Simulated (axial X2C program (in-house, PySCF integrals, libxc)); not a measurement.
## Spin–orbit effects down a group: molecules with At, MP2

All values come from calculations with an in-house all-electron X2C program for linear molecules (integrals from PySCF), spin-free (one-electron X2C) or two-component (2c: spin–orbit coupling with atomic mean-field Coulomb and Gaunt terms, which also bring small scalar terms), in Dyall basis sets with cores contracted in-house; open shells are unrestricted.

Basis sets: At dyall-cv3z, At dyall-v3z, H dyall-v3z, Li dyall-cv3z, Na dyall-cv3z, Rb dyall-cv3z. Frozen shells (counts by l): HAt At 5s4p2d1f, H none, 18 electrons correlated; LiAt At 5s4p3d1f, Li 1s, 8 electrons correlated; NaAt At 5s4p3d1f, Na 2s1p, 8 electrons correlated; RbAt At 5s4p2d1f, Rb 3s2p1d, 26 electrons correlated. Where the outer core of a metal is frozen, bonds come out longer and ionisation energies lower. Frozen cores can differ along the series, which adds to the trend.

```
molecule  spin-free state  Re (Å)  ωe (cm⁻¹)  De (eV)  2c state  Re 2c (Å)  ωe 2c (cm⁻¹)  De 2c (eV)
     HAt   M_S = 0, Λ = 0   1.679     2246.2     3.05     Ω = 0      1.704        2104.8        2.33
    LiAt   M_S = 0, Λ = 0   2.508      457.3     3.34     Ω = 0      2.524         442.5        2.58
    NaAt   M_S = 0, Λ = 0   2.833      233.7     2.98     Ω = 0      2.849         226.6        2.23
    RbAt   M_S = 0, Λ = 0   3.258      123.1     3.26     Ω = 0      3.272         120.2        2.49
```

(1) Work out the shifts from the spin-free to the two-component result.

Each entry is the lowest single determinant of a limited PBE0 search at one distance. De goes to single-determinant-based atoms at the same level (for ions the charge split of lowest energy) and is withheld (n/a) where an atom does not fit its ground term or J level. Main or longest-lived isotopes.

## Answers

(1) 

```json
{"molecule": "HAt", "2c state": "Ω = 0", "ΔRe (Å)": "0.025", "Δωe (cm⁻¹)": "-141.4", "ΔDe (eV)": "-0.72"}
{"molecule": "LiAt", "2c state": "Ω = 0", "ΔRe (Å)": "0.016", "Δωe (cm⁻¹)": "-14.8", "ΔDe (eV)": "-0.76"}
{"molecule": "NaAt", "2c state": "Ω = 0", "ΔRe (Å)": "0.016", "Δωe (cm⁻¹)": "-7.1", "ΔDe (eV)": "-0.75"}
{"molecule": "RbAt", "2c state": "Ω = 0", "ΔRe (Å)": "0.014", "Δωe (cm⁻¹)": "-2.9", "ΔDe (eV)": "-0.77"}
```

Shifts of one unit in the last digit are rounding.

Run times: 8 timed runs behind this (inputs of 2 atoms) needed 2.8 to 20 s of wall time each (median 6 s), on 1 to 2 threads of various Arm Neoverse processors (where recorded). Some hosts were shared with other jobs.
